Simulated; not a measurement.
Redistribution: C2HBr2F + CHBrCl2 → C2H2BrF + CBr2Cl2

Species: C2HBr2F `F/C(Br)=C/Br`, singlet; CHBrCl2 `ClC(Cl)Br`, singlet; C2H2BrF `C=C(F)Br`, singlet; CBr2Cl2 (dibromodichloromethane) `ClC(Cl)(Br)Br`, singlet. The partners trade Br for H; both sit on C, so the bond types are kept.

Shapes, held fixed at every level: PBE0-D4/def2-TZVP. Programs: an electronic-structure code. Electronic energies: no zero-point or thermal term.

```tsv
level	kind	ΔE (kJ/mol)	less CCSD(T)/def2-TZVPP	core time (sum over the molecules)
PBE-D4/def2-TZVPP	GGA	+24.4	-2.7	28 s
r2SCAN-D4/def2-TZVPP	meta-GGA	+25.4	-1.7	60 s
PBE0-D4/def2-TZVPP	global hybrid	+28.9	+1.8	43 s
wB97M-V/def2-TZVPP	range-separated hybrid	+24.8	-2.3	2.3 min
wB97X-V/def2-TZVPP	range-separated hybrid	+27.9	+0.8	95 s
B2PLYP/def2-TZVPP	double hybrid	+27.3	+0.2	77 s
CCSD/def2-TZVPP	coupled cluster or CI	+30.0	+2.9	–
CCSD(T)/def2-TZVPP	coupled cluster or CI	+27.1	0.0	12 min
```

The highest level, CCSD(T)/def2-TZVPP, gives ΔE = +27.1 kJ/mol; the levels span +24.4 to +30.0. The column of differences is taken from that level and isn't an error. No measured value is set beside it here. Relativity is left out for Br. Outer-core shells of Br are correlated, in sets that cover them unevenly. Core time is wall time times threads, on shared x86 and Arm servers, and rough.

Time and hardware: 30 timed runs behind this (inputs of 5 to 6 atoms) needed 1.6 s to 2.6 min of wall time each (median 6.3 s), on 2 to 4 threads of Arm Neoverse V1 or Arm Neoverse V2 (where recorded), plus one NVIDIA H100 GPU for one of the runs. Some hosts and some GPUs were shared, so the times are rough. The program was a development build.
